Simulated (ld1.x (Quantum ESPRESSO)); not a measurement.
**Building the ultrasoft potential for americium (Am) (LDA (PZ), scalar-relativistic).**

americium (Am), ultrasoft, made with ld1.x (Quantum ESPRESSO) 7.5 (LDA (PZ), scalar-relativistic). Core [Xe] 4f14 5d10, reference 5f7 6s2 6p6 6d0 7s2 7p0. Waves: 6s (bound): rcut 1.75, rcutus 2.05 bohr; 7s (bound): rcut 1.75, rcutus 2.05 bohr; 6p (bound): rcut 2.30, rcutus 2.60 bohr; 7p (bound, empty): rcut 2.30, rcutus 2.60 bohr; 6d (bound, empty): rcut 3.10, rcutus 4.20 bohr; 6d channel at 1.7 Ry: rcut 3.10, rcutus 4.20 bohr; 5f (bound): rcut 1.10, rcutus 1.15 bohr; 5f channel at 1.25 Ry: rcut 1.10, rcutus 1.15 bohr. Local part: all-electron potential smoothed inside 1.80 bohr (lloc = -1). Core correction: Bessel-smoothed model core, default radius (core density twice the valence density). Augmentation charge: PSQ, inside the norm-conserving radii.

All-electron outer shells of the reference configuration (LDA (PZ), scalar-relativistic, ld1.x):

```json
{"shell": "5p", "level (eV)": "-232.75", "outermost node (bohr)": "0.39", "outermost maximum (bohr)": "0.67"}
{"shell": "5d", "level (eV)": "-111.20", "outermost node (bohr)": "0.41", "outermost maximum (bohr)": "0.75"}
{"shell": "6s", "level (eV)": "-51.07", "outermost node (bohr)": "0.73", "outermost maximum (bohr)": "1.26"}
{"shell": "6p", "level (eV)": "-23.03", "outermost node (bohr)": "0.83", "outermost maximum (bohr)": "1.52"}
{"shell": "7s", "level (eV)": "-4.07", "outermost node (bohr)": "1.66", "outermost maximum (bohr)": "3.39"}
{"shell": "5f", "level (eV)": "-2.68", "outermost node (bohr)": "0.41", "outermost maximum (bohr)": "0.96"}
{"shell": "6d", "level (eV)": "-1.35", "outermost node (bohr)": "1.01", "outermost maximum (bohr)": "2.45"}
{"shell": "7p", "level (eV)": "-1.00", "outermost node (bohr)": "2.15", "outermost maximum (bohr)": "5.12"}
```

Results:

| Item | Value |
| --- | --- |
| Configuration tests | test run stopped at test 2 of 9 (negative rho), 1 before it not solved; not counted: 5f7 6s2 6p6 6d0 7s1 7p0 (solver errors, printed error -1860 eV) |
| Lowest eigenvalue of the overlap operator | -0.02 (p channel); it is negative, so in a basis up to 400 Ry S is not positive definite and the file is unfit for use |
| Density cutoff estimated by the generator | 510 Ry |

The ghost test of this file was not conclusive. Its overlap operator is not positive definite in a basis up to 400 Ry (lowest eigenvalue p -0.02), so the file is unfit for use: the generalised eigenproblem breaks down once the basis is large enough, and its test numbers describe a broken file.

Generation and tests took about 4 s on one core of a shared server CPU.
